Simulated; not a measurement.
Fractional charge and spin in the 6d shell of seaborgium: the spin-up occupation runs from 1 to 2 and the spin-down occupation from 1 to 2; the fullest corner is Sg, [Rn] 5f14 7s2 6d(up 2, down 2). Method: scalar-relativistic Kohn-Sham, PBEsol, spin-polarised, spherical densities, finite nucleus; Fermi nuclear charge, rms radius of each element as measured or else 0.836 A^(1/3) + 0.57 fm; computed with a radial shooting solver on a logarithmic mesh with Libxc functionals. Energy (eV) above the fullest corner. The planes named below are the two flat planes that join the four corners, with an edge along up + down = one added electron.

| down \ up | 1 | 1.25 | 1.5 | 1.75 | 2 |
|---|---|---|---|---|---|
| 1 | 24.258 | 19.198 | 14.734 | 10.850 | 7.530 |
| 1.25 | 19.198 | 14.773 | 10.925 | 7.640 | 4.897 |
| 1.5 | 14.734 | 10.925 | 7.676 | 4.967 | 2.779 |
| 1.75 | 10.850 | 7.640 | 4.967 | 2.813 | 1.155 |
| 2 | 7.530 | 4.897 | 2.779 | 1.155 | 0.000 |

Corners above the fullest one (they belong to Sg+ and the next ion): (up 2, down 1) 7.530 eV, (up 1, down 2) 7.530 eV, (up 1, down 1) 24.258 eV. With half an added electron in each spin the energy lies 0.146 eV from the planes, and with half an added electron in spin up alone -1.161 eV. The planes are only a guide here: the flat-plane condition holds for ground states with one frontier orbital, while this shell is degenerate and averaged over m.

Run times: 15 timed runs behind this took 0.48 to 0.51 s of wall time each (median 0.48 s), on one thread (processor not recorded).
